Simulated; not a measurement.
All-electron atom: Th II in [Rn] 6d1 7s2 (the NIST ground configuration).

Calculated with a radial shooting solver on a logarithmic mesh with Libxc functionals: scalar-relativistic Kohn-Sham, BLYP, spin-polarised, spherical densities, point nucleus; open shells are filled with parallel spins first (spin-orbit coupling, left out, can overturn this in heavy ions).

Energy parts (hartree):
total: -26448.6266
kinetic: 30868.5395
electron-nucleus: -66712.0449
Hartree: 9849.2896
exchange-correlation: -454.4108

Orbitals (lengths in bohr, moments of r in powers of bohr):
1s down: occ. 1; eigenvalue (hartree) -4045.386; <r^2> 0.0002779; <r^4> 2.192e-07; <1/r> 118.3
1s up: occ. 1; eigenvalue (hartree) -4045.386; <r^2> 0.0002779; <r^4> 2.192e-07; <1/r> 118.3
2s up: occ. 1; eigenvalue (hartree) -750.3688; <r^2> 0.004166; <r^4> 0.00003037; <1/r> 27.85
2s down: occ. 1; eigenvalue (hartree) -750.3682; <r^2> 0.004166; <r^4> 0.00003037; <1/r> 27.85
2p up: occ. 3; eigenvalue (hartree) -627.6619; <r^2> 0.003689; <r^4> 0.00002714; <1/r> 23.49
2p down: occ. 3; eigenvalue (hartree) -627.6614; <r^2> 0.003689; <r^4> 0.00002714; <1/r> 23.49
3s up: occ. 1; eigenvalue (hartree) -188.2579; <r^2> 0.02669; <r^4> 0.001074; <1/r> 10.28
3s down: occ. 1; eigenvalue (hartree) -188.2576; <r^2> 0.02669; <r^4> 0.001074; <1/r> 10.28
3p up: occ. 3; eigenvalue (hartree) -154.0181; <r^2> 0.02843; <r^4> 0.001264; <1/r> 9.045
3p down: occ. 3; eigenvalue (hartree) -154.0179; <r^2> 0.02843; <r^4> 0.001264; <1/r> 9.045
3d up: occ. 5; eigenvalue (hartree) -123.3940; <r^2> 0.02364; <r^4> 0.0009740; <1/r> 8.413
3d down: occ. 5; eigenvalue (hartree) -123.3936; <r^2> 0.02364; <r^4> 0.0009740; <1/r> 8.413
4s up: occ. 1; eigenvalue (hartree) -47.52314; <r^2> 0.1240; <r^4> 0.02203; <1/r> 4.475
4s down: occ. 1; eigenvalue (hartree) -47.52262; <r^2> 0.1240; <r^4> 0.02203; <1/r> 4.475
4p up: occ. 3; eigenvalue (hartree) -36.33484; <r^2> 0.1443; <r^4> 0.03039; <1/r> 3.953
4p down: occ. 3; eigenvalue (hartree) -36.33435; <r^2> 0.1443; <r^4> 0.03039; <1/r> 3.953
4d up: occ. 5; eigenvalue (hartree) -24.76169; <r^2> 0.1582; <r^4> 0.03863; <1/r> 3.570
4d down: occ. 5; eigenvalue (hartree) -24.76110; <r^2> 0.1582; <r^4> 0.03863; <1/r> 3.570
4f up: occ. 7; eigenvalue (hartree) -12.36991; <r^2> 0.1610; <r^4> 0.04686; <1/r> 3.221
4f down: occ. 7; eigenvalue (hartree) -12.36927; <r^2> 0.1610; <r^4> 0.04686; <1/r> 3.221
5s up: occ. 1; eigenvalue (hartree) -10.67704; <r^2> 0.5427; <r^4> 0.4136; <1/r> 1.997
5s down: occ. 1; eigenvalue (hartree) -10.67520; <r^2> 0.5428; <r^4> 0.4137; <1/r> 1.997
5p up: occ. 3; eigenvalue (hartree) -7.26761; <r^2> 0.6910; <r^4> 0.6834; <1/r> 1.725
5p down: occ. 3; eigenvalue (hartree) -7.26589; <r^2> 0.6910; <r^4> 0.6834; <1/r> 1.725
5d up: occ. 5; eigenvalue (hartree) -3.60524; <r^2> 0.9800; <r^4> 1.457; <1/r> 1.420
5d down: occ. 5; eigenvalue (hartree) -3.60362; <r^2> 0.9795; <r^4> 1.454; <1/r> 1.420
6s up: occ. 1; eigenvalue (hartree) -1.95577; <r^2> 2.615; <r^4> 9.754; <1/r> 0.8586
6s down: occ. 1; eigenvalue (hartree) -1.94841; <r^2> 2.603; <r^4> 9.654; <1/r> 0.8610
6p up: occ. 3; eigenvalue (hartree) -1.12157; <r^2> 3.905; <r^4> 22.47; <1/r> 0.6920
6p down: occ. 3; eigenvalue (hartree) -1.10878; <r^2> 3.882; <r^4> 22.24; <1/r> 0.6948
7s up: occ. 1; eigenvalue (hartree) -0.37107; <r^2> 15.31; <r^4> 339.3; <1/r> 0.3404
7s down: occ. 1; eigenvalue (hartree) -0.35934; <r^2> 15.68; <r^4> 357.7; <1/r> 0.3356
6d up: occ. 1; eigenvalue (hartree) -0.35008; <r^2> 9.326; <r^4> 143.2; <1/r> 0.4468
6d down: occ. 0; eigenvalue (hartree) -0.33391; <r^2> 9.535; <r^4> 151.8; <1/r> 0.4440

The highest occupied level is 6d up at -9.526 eV. For comparison, the ionisation energy in NIST's Atomic Spectra Database is 12.1 eV (measured). In exact Kohn-Sham theory the highest level is minus the ionisation energy, but local and semilocal functionals leave it too shallow, through self-interaction and a potential that decays too fast; potentials with the right tail come closer.

The calculation behind this took 0.35 s on one thread of Arm Neoverse V2. The host was shared with other jobs, which can slow a run.
